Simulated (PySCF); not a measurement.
Isomers of C6H8F3P, from PBE0-D3(BJ)/def2-SVP geometry optimisation, gas phase in PySCF 2.14.0. One conformer each, no zero-point energy, no frequencies.

Question: Which isomer lies lowest at this level?
A. `[F:1][C:2]([F:3])([F:4])[CH2:5][P:6]1[CH2:7][CH:8]=[CH:9][CH2:10]1` with C2–C5–P6–C7 -176°, C5–P6–C7–C8 84°, P6–C7–C8–C9 12°, C8–C9–C10–P6 -12°, C5–P6–C10–C9 -81°: A = 2285, B = 685.0, C = 657.3 MHz, dipole 2.92 D
B. `[CH:1]#[C:2][CH2:3][P:4]([CH2:5][CH3:6])[C:7]([F:8])([F:9])[F:10]` with C2–C3–P4–C5 -70°, C3–P4–C5–C6 -177°: A = 1564, B = 825.4, C = 626.1 MHz, dipole 1.89 D
C. `[CH2:1]=[P@@:2]1([C:3]([F:4])=[C:5]([F:6])[F:7])[CH2:8][C@H:9]1[CH3:10]` with C1–P2–C3–F4 98°: A = 1756, B = 742.1, C = 680.5 MHz, dipole 2.19 D

Answer: A. That is `FC(F)(F)CP1CC=CC1`, 48.3 kcal/mol below the next.

```tsv
SMILES	mapped SMILES	E (Eh)	relative (kcal/mol)	relative (kJ/mol)	dipole (D)
FC(F)(F)CP1CC=CC1	[F:1][C:2]([F:3])([F:4])[CH2:5][P:6]1[CH2:7][CH:8]=[CH:9][CH2:10]1	-873.16569	0.0	0.0	2.92
C#CCP(CC)C(F)(F)F	[CH:1]#[C:2][CH2:3][P:4]([CH2:5][CH3:6])[C:7]([F:8])([F:9])[F:10]	-873.08870	48.3	202.1	1.89
C=[P@@]1(C(F)=C(F)F)C[C@H]1C	[CH2:1]=[P@@:2]1([C:3]([F:4])=[C:5]([F:6])[F:7])[CH2:8][C@H:9]1[CH3:10]	-873.01237	96.2	402.6	2.19
```

As drawn, the highest has a three-membered ring, which the lowest lacks.

Time and hardware: 3 timed runs behind this (PBE0-D3(BJ)/def2-SVP geometry optimisation; inputs of 18 atoms) needed 2 to 8.5 min of wall time each, on one thread of Arm Neoverse N1 or Arm Neoverse V2. The hosts were shared, so the times are rough.
